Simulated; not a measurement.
Complexes of W with 0 d electrons: r2SCAN-D4/def2-TZVP single points on relaxed structures, gas phase. Core potentials for W, no spin–orbit coupling. Names give formal oxidation states. The structures are stationary points that may keep the symmetry of their start. Remarks come from the PBE and PBE0 runs and from stability tests at other levels; not every state was tested. HOMO above LUMO (over both spins in singlets and doublets, within one spin in higher multiplets; at PBE or PBE0), or a gap under 0.15 eV within one spin, warns that the state may not be the lowest or that an electron is smeared out.

```tsv
species	atoms	state	geometry	HOMO (eV)	LUMO (eV)	gap (eV)	vertical triplet (eV)	point group (within 0.1 Å)	remarks
W(CH)Cl3 (CHCl3W)	6	singlet	PBE-D4/def2-SVP	-6.82	-3.81	3.01	2.41	C3v	restricted SCF unstable in HF
W(OMe)F5 (CH3F5OW)	11	singlet	r2SCAN-D4/def2-SVP	-9.07	-4.49	4.58	4.68	–	–
WNF3	5	singlet	PBE0-D4/def2-SVP	-8.24	-3.32	4.93	4.25	C3v	restricted SCF unstable in HF
WS2(OMe)2 (C2H6O2S2W)	13	singlet	PBE-D4/def2-SVP	-6.01	-3.05	2.96	2.45	–	–
W(CtBu)Me3 (C8H18W)	27	singlet	PBE-D4/def2-SVP	-5.24	-1.76	3.48	2.64	–	restricted SCF unstable in HF
WO2(NH2)2 (WN2O2H4)	9	singlet	B3LYP-D4/def2-SVP	-6.73	-2.04	4.69	4.53	C2v	gap within one spin near zero at PBE or PBE0 (triplet)
WS2(SMe)2 (C2H6S4W)	13	singlet	PBE-D4/def2-SVP	-6.37	-3.68	2.69	2.42	–	restricted SCF unstable in HF, gap within one spin near zero at PBE or PBE0 (triplet)
```

The gap (eV) runs from 2.69 (WS2(SMe)2) to 4.93 (WNF3). The vertical triplet (eV) runs from 2.41 (W(CH)Cl3) to 4.68 (W(OMe)F5).

Run times: 31 of the runs behind this (inputs of 5 to 27 atoms) took 1.2 s to 1.9 min of wall time each (median 11 s), on 2 to 4 threads of various AMD EPYC, Arm Neoverse and Intel Xeon processors, plus one NVIDIA H100 GPU for 6 of the runs. The hosts and some GPUs were shared, and the program was a development build.
